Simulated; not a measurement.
A set of 12 reactions (substitution), with CCSD(T)/CBS values in kJ/mol:

| reaction | ΔE |
| --- | --- |
| `CC(C)[O][GaH][F]` + `C[O][In]([OH])[OH]` → `C[O][In]([OH])[O]C(C)C` + `[OH][GaH][F]` | -0.6 |
| `C[CH](C)[AlH][SH]` + `CC(C)(C)N` → `CC(C)NC(C)(C)C` + `[AlH2][SH]` | 50.4 |
| `CS[SiH2][AlH][NH2]` + `NC(F)S` → `CSC(N)F` + `[NH2][AlH][SiH2]S` | -23.8 |
| `[CH3][Al]([CH3])[OH]` + `[OH][SnH]([OH])[Cl]` → `C[O][SnH]([OH])[Cl]` + `[CH3][AlH][OH]` | 103.6 |
| `C=CS[SiH2]N` + `[OH][Ti]([Cl])([Cl])[Cl]` → `C=C[O][Ti]([Cl])([Cl])[Cl]` + `N[SiH2]S` | 8.0 |
| `C[CH2][Mg][CH3]` + `[Li][SH]` → `[Li][S]C` + `C[CH2][MgH]` | 75.0 |
| `C[Si@@H]1[SiH2][Si@@H]1Cl` + `[NH]=[Ta]([NH2])([NH2])[NH2]` → `C[N]=[Ta]([NH2])([NH2])[NH2]` + `Cl[SiH]1[SiH2][SiH2]1` | 59.6 |
| `CCCC(C)C` + `CC(C)CCS` → `CC(C)CCSCCC(C)C` + CH₄ | -7.9 |
| `C[S][SnH2][Cl]` + `[F][In]([F])[SeH]` → `C[Se][In]([F])[F]` + `[SH][SnH2][Cl]` | -5.5 |
| `CC(C)OBS` + `O[SiH](F)O[SiH2]F` → `CO[SiH](F)O[SiH2]F` + `CCOBS` | 74.9 |
| `CCCC(C)C` + `[OH][GaH2]` → `CC[O][GaH2]` + `CC(C)C` | 49.5 |
| `C[O][Sn]([CH3])([SH])[Cl]` + `O[SiH](F)[O][GeH3]` → `CO[SiH](F)[O][GeH3]` + `C[O][SnH]([SH])[Cl]` | 104.2 |

Isolated molecules relaxed with PBE0-D4/def2-TZVP; ΔE leaves out vibrations. CCSD(T)/CBS is the MP2 limit (def2-TZVPP, def2-QZVPP) plus CCSD(T) − MP2 in def2-TZVPP, frozen cores. This one scheme is used for every species. Functionals use def2-TZVPP. B3LYP here is the variant with VWN-RPA as its local correlation; programs differ in this. def2 core potentials past Kr. For Ga, Ge, In, Li, Mg, Se, Sn, Ta, Ti outer-core shells are correlated without core-valence functions, which leaves a few kJ/mol of doubt a bond. Scalar relativity is left out up to krypton. Each species was taken in one conformer, which may not be the lowest.

Q: Give the mean, mean absolute and largest difference (level minus CCSD(T)/CBS, kJ/mol) for: PBE0-D4, B3LYP-D4, r2SCAN, B3LYP, HF/def2-TZVPP, MP2/def2-TZVPP, SCS-MP2/def2-TZVPP, CCSD(T)/def2-TZVPP, HF/def2-QZVPP, MP2/def2-QZVPP, SCS-MP2/def2-QZVPP, HF/CBS(def2), MP2/CBS(def2), CCSD/CBS(def2). (Estimate.)

A: The calculation gave: 
```csv
level,mean,mean absolute,largest
PBE0-D4,-1.9,3.6,-11.7
B3LYP-D4,-4.7,6.2,-12.7
r2SCAN,-1.5,3.7,-9.4
B3LYP,-3.9,8.1,-15.3
HF/def2-TZVPP,-6.8,11.3,-22.6
MP2/def2-TZVPP,0.6,3.0,6.8
SCS-MP2/def2-TZVPP,-2.3,3.0,-8.1
CCSD(T)/def2-TZVPP,-2.1,2.7,-5.4
HF/def2-QZVPP,-6.8,11.2,-23.0
MP2/def2-QZVPP,1.8,3.3,9.0
SCS-MP2/def2-QZVPP,-1.0,1.6,-5.5
HF/CBS(def2),-6.9,11.2,-23.1
MP2/CBS(def2),2.7,4.0,10.8
CCSD/CBS(def2),0.1,1.2,4.4
```

The largest T1 diagnostic in the set is 0.024, for `[OH][Ti]([Cl])([Cl])[Cl]` (customary mark 0.02).

CCSD(T)/CBS is a level of theory with its own doubt, and the functionals carry their triple-zeta basis error, so these figures describe this set and don't rank the functionals.

Wall times of runs on species here (3 to 33 atoms): PBE0-D4/def2-TZVPP single point (47 runs), 0.25 to 25 s each on 2 to 11 threads, plus one NVIDIA H100 GPU for 13 of the runs; CCSD(T)/def2-QZVPP single point (7 runs), 4.3 s to 5.2 min each on 2 threads, plus one NVIDIA H100 GPU for 3 of the runs; PBE0-D4/def2-TZVP relaxation (47 runs), 0.85 s to 2.7 min each on 2 to 11 threads, plus one NVIDIA H100 GPU for 15 of the runs; PBE0-D4/def2-TZVP vibrational analysis (30 runs), 1.7 s to 5.9 min each on 2 to 4 threads, plus one NVIDIA H100 GPU for 2 of the runs. They ran on various AMD EPYC, Arm Neoverse and Intel Xeon processors (where recorded). Some hosts and some GPUs were shared, so the times are rough. The program was a development build.
